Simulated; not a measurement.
Program: an electronic-structure code.

Input:

```yaml
crystal:
  periodic: [false, false, false]
  atoms:
    - { symbol: W, position_ang: [0.057673, 0.0, 0.202791] }
    - { symbol: Cl, position_ang: [0.812877, 0.0, 2.337736] }
    - { symbol: H, position_ang: [1.719686, 0.0, -0.191307] }
    - { symbol: F, position_ang: [0.054265, 1.836413, 0.298504] }
    - { symbol: F, position_ang: [-1.77942, 0.0, -0.194749] }
    - { symbol: F, position_ang: [0.054265, -1.836413, 0.298504] }
    - { symbol: F, position_ang: [0.171953, 0.0, -1.660178] }
basis:
  gaussian: { orbitals: def2-SVP }
hamiltonian:
  xc: r2scanh
  dispersion: d4
neb:
  order_check: false
  images: 9
  f_tol: 0.2
  max_iterations: 8
  final_atoms:
    - { symbol: W, position_ang: [-0.53728735, -2.744e-05, -0.62639549] }
    - { symbol: Cl, position_ang: [1.37540543, 8.02e-06, 2.49606891] }
    - { symbol: H, position_ang: [2.44421058, 0.00013058, 1.7826525] }
    - { symbol: F, position_ang: [-0.22079461, 1.8042806, -0.50256096] }
    - { symbol: F, position_ang: [-1.61001469, -2.06e-06, 0.86331037] }
    - { symbol: F, position_ang: [-0.22091629, -1.8043574, -0.50257146] }
    - { symbol: F, position_ang: [-0.13930407, -3.229e-05, -2.41920288] }
  initial_path:
    images:
      - { positions_ang: [[0.057673, 0.0, 0.202791], [0.812877, 0.0, 2.337736], [1.719686, 0.0, -0.191307], [0.054265, 1.836413, 0.298504], [-1.77942, 0.0, -0.194749], [0.054265, -1.836413, 0.298504], [0.171953, 0.0, -1.660178]] }
      - { positions_ang: [[0.04615162, 0.0, 0.16221958], [0.8739963, 0.0, 2.33739068], [1.74009051, 0.0, -0.03176399], [0.04342522, 1.8391304, 0.23878998], [-1.79352274, 0.0, -0.15596965], [0.04342522, -1.8391304, 0.23878998], [0.13773285, 0.0, -1.69815559]] }
      - { positions_ang: [[0.03463025, 0.0, 0.12164816], [0.9351156, 0.0, 2.33704535], [1.76049503, 0.0, 0.12777903], [0.03258545, 1.8418478, 0.17907596], [-1.80762548, 0.0, -0.1171903], [0.03258545, -1.8418478, 0.17907596], [0.10351271, 0.0, -1.73613317]] }
      - { positions_ang: [[0.02310887, 0.0, 0.08107674], [0.99623491, 0.0, 2.33670003], [1.78089954, 0.0, 0.28732204], [0.02174567, 1.8445652, 0.11936194], [-1.82172823, 0.0, -0.07841095], [0.02174567, -1.8445652, 0.11936194], [0.06929256, 0.0, -1.77411076]] }
      - { positions_ang: [[0.0115875, 0.0, 0.04050533], [1.05735421, 0.0, 2.33635471], [1.80130405, 0.0, 0.44686505], [0.0109059, 1.8472826, 0.05964793], [-1.83583097, 0.0, -0.0396316], [0.0109059, -1.8472826, 0.05964793], [0.03507242, 0.0, -1.81208834]] }
      - { positions_ang: [[6.612e-05, 0.0, -6.609e-05], [1.11847351, 0.0, 2.33600938], [1.82170857, 0.0, 0.60640806], [6.612e-05, 1.85, -6.609e-05], [-1.84993371, 0.0, -0.00085225], [6.612e-05, -1.85, -6.609e-05], [0.00085227, 0.0, -1.85006593]] }
      - { positions_ang: [[-0.10740457, -5.49e-06, -0.12533197], [1.1698599, 1.6e-06, 2.36802129], [1.94620897, 2.612e-05, 0.84165695], [-0.04410603, 1.84085612, -0.10056507], [-1.80194991, -4.1e-07, 0.17198028], [-0.04413036, -1.84087148, -0.10056717], [-0.027179, -6.46e-06, -1.96389332]] }
      - { positions_ang: [[-0.21487527, -1.098e-05, -0.25059785], [1.22124628, 3.21e-06, 2.40003319], [2.07070937, 5.223e-05, 1.07690584], [-0.08827817, 1.83171224, -0.20106404], [-1.7539661, -8.2e-07, 0.3448128], [-0.08832684, -1.83174296, -0.20106824], [-0.05521027, -1.292e-05, -2.07772071]] }
      - { positions_ang: [[-0.32234596, -1.646e-05, -0.37586373], [1.27263266, 4.81e-06, 2.4320451], [2.19520977, 7.835e-05, 1.31215473], [-0.13245032, 1.82256836, -0.30156301], [-1.7059823, -1.24e-06, 0.51764533], [-0.13252332, -1.82261444, -0.30156931], [-0.08324154, -1.938e-05, -2.1915481]] }
      - { positions_ang: [[-0.42981665, -2.195e-05, -0.50112961], [1.32401905, 6.42e-06, 2.46405701], [2.31971018, 0.00010447, 1.54740361], [-0.17662246, 1.81342448, -0.40206198], [-1.6579985, -1.65e-06, 0.69047785], [-0.17671981, -1.81348592, -0.40207039], [-0.1112728, -2.584e-05, -2.30537549]] }
      - { positions_ang: [[-0.53728735, -2.744e-05, -0.62639549], [1.37540543, 8.02e-06, 2.49606891], [2.44421058, 0.00013058, 1.7826525], [-0.22079461, 1.8042806, -0.50256096], [-1.61001469, -2.06e-06, 0.86331037], [-0.22091629, -1.8043574, -0.50257146], [-0.13930407, -3.229e-05, -2.41920288]] }
  spring: -5.0
```

Command:

```bash
$ dft run input.yaml --threads 4 --pin off --max-ram 5120MiB --backend cpu --events-out ev --progress --plain --runs-dir out
```

Q: Does this input run?

A: The input was rejected before any iteration.

```
Error: invalid value for `neb.spring`: must be finite and > 0; got -5 eV/Å²
```

Cost: the r2SCANh-D4/def2-SVP path search behind this (7 atoms in its input) lasted 0.03 s of wall time on 4 threads of Arm Neoverse V1. The host was shared, so the time is rough. The program was a development build.
